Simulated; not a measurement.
Results of a calculation; reference values are marked as such.
Species: Cm+. Configuration: [Rn] 5f5 6d2 7s2 (not the ground configuration).

Code: a radial shooting solver on a logarithmic mesh with Libxc functionals. Model: scalar-relativistic Kohn-Sham, PBE, spin-polarised, spherical densities, finite nucleus; open shells are filled with parallel spins first (spin-orbit coupling, left out, can overturn this in heavy ions); Fermi nuclear charge, rms radius 5.8153 fm.

Energy parts (eV):
| part | energy |
|---|---|
| total | -848956.95 |
| kinetic | 1015876.42 |
| electron-nucleus | -2163027.04 |
| Hartree | 312044.17 |
| exchange-correlation | -13850.49 |

Orbitals (lengths in bohr, moments of r in powers of bohr):
[
 {"orbital": "1s down", "occ.": "1", "eigenvalue (eV)": "-128720.6", "<r^4>": "1.558e-07"},
 {"orbital": "1s up", "occ.": "1", "eigenvalue (eV)": "-128720.6", "<r^4>": "1.558e-07"},
 {"orbital": "2s up", "occ.": "1", "eigenvalue (eV)": "-24488.52", "<r^4>": "0.00002087"},
 {"orbital": "2s down", "occ.": "1", "eigenvalue (eV)": "-24488.46", "<r^4>": "0.00002087"},
 {"orbital": "2p up", "occ.": "3", "eigenvalue (eV)": "-20044.69", "<r^4>": "0.00001985"},
 {"orbital": "2p down", "occ.": "3", "eigenvalue (eV)": "-20044.63", "<r^4>": "0.00001985"},
 {"orbital": "3s up", "occ.": "1", "eigenvalue (eV)": "-6285.979", "<r^4>": "0.0007341"},
 {"orbital": "3s down", "occ.": "1", "eigenvalue (eV)": "-6285.297", "<r^4>": "0.0007340"},
 {"orbital": "3p up", "occ.": "3", "eigenvalue (eV)": "-5064.359", "<r^4>": "0.0009045"},
 {"orbital": "3p down", "occ.": "3", "eigenvalue (eV)": "-5063.640", "<r^4>": "0.0009043"},
 {"orbital": "3d up", "occ.": "5", "eigenvalue (eV)": "-4070.022", "<r^4>": "0.0007025"},
 {"orbital": "3d down", "occ.": "5", "eigenvalue (eV)": "-4069.442", "<r^4>": "0.0007023"},
 {"orbital": "4s up", "occ.": "1", "eigenvalue (eV)": "-1658.555", "<r^4>": "0.01450"},
 {"orbital": "4s down", "occ.": "1", "eigenvalue (eV)": "-1658.098", "<r^4>": "0.01450"},
 {"orbital": "4p up", "occ.": "3", "eigenvalue (eV)": "-1259.923", "<r^4>": "0.02056"},
 {"orbital": "4p down", "occ.": "3", "eigenvalue (eV)": "-1259.542", "<r^4>": "0.02054"},
 {"orbital": "4d up", "occ.": "5", "eigenvalue (eV)": "-881.7990", "<r^4>": "0.02549"},
 {"orbital": "4d down", "occ.": "5", "eigenvalue (eV)": "-881.3702", "<r^4>": "0.02546"},
 {"orbital": "4f up", "occ.": "7", "eigenvalue (eV)": "-490.0582", "<r^4>": "0.02738"},
 {"orbital": "4f down", "occ.": "7", "eigenvalue (eV)": "-489.3847", "<r^4>": "0.02729"},
 {"orbital": "5s up", "occ.": "1", "eigenvalue (eV)": "-393.4867", "<r^4>": "0.2465"},
 {"orbital": "5s down", "occ.": "1", "eigenvalue (eV)": "-391.2622", "<r^4>": "0.2444"},
 {"orbital": "5p up", "occ.": "3", "eigenvalue (eV)": "-267.5606", "<r^4>": "0.4079"},
 {"orbital": "5p down", "occ.": "3", "eigenvalue (eV)": "-264.7161", "<r^4>": "0.4041"},
 {"orbital": "5d up", "occ.": "5", "eigenvalue (eV)": "-140.7447", "<r^4>": "0.7848"},
 {"orbital": "5d down", "occ.": "5", "eigenvalue (eV)": "-137.3755", "<r^4>": "0.7792"},
 {"orbital": "6s up", "occ.": "1", "eigenvalue (eV)": "-71.9690", "<r^4>": "5.247"},
 {"orbital": "6s down", "occ.": "1", "eigenvalue (eV)": "-68.5837", "<r^4>": "5.368"},
 {"orbital": "6p up", "occ.": "3", "eigenvalue (eV)": "-39.9738", "<r^4>": "12.24"},
 {"orbital": "6p down", "occ.": "3", "eigenvalue (eV)": "-37.0930", "<r^4>": "12.87"},
 {"orbital": "5f up", "occ.": "5", "eigenvalue (eV)": "-24.2259", "<r^4>": "4.381"},
 {"orbital": "5f down", "occ.": "0", "eigenvalue (eV)": "-20.6628", "<r^4>": "4.776"},
 {"orbital": "7s up", "occ.": "1", "eigenvalue (eV)": "-12.1561", "<r^4>": "197.3"},
 {"orbital": "6d up", "occ.": "2", "eigenvalue (eV)": "-11.8045", "<r^4>": "74.45"},
 {"orbital": "7s down", "occ.": "1", "eigenvalue (eV)": "-10.9650", "<r^4>": "234.7"},
 {"orbital": "6d down", "occ.": "0", "eigenvalue (eV)": "-9.9178", "<r^4>": "96.25"}
]

The highest occupied level is 7s down at -10.965 eV. The configuration is held as typed, so some empty levels lie below it. Summed over all electrons, <r^2> = 82.19 bohr^2, which gives a Langevin (diamagnetic) susceptibility term of -65.1 x 10^-6 cm^3/mol.

Timing: the calculation behind this took 0.36 s on one thread (processor not recorded).
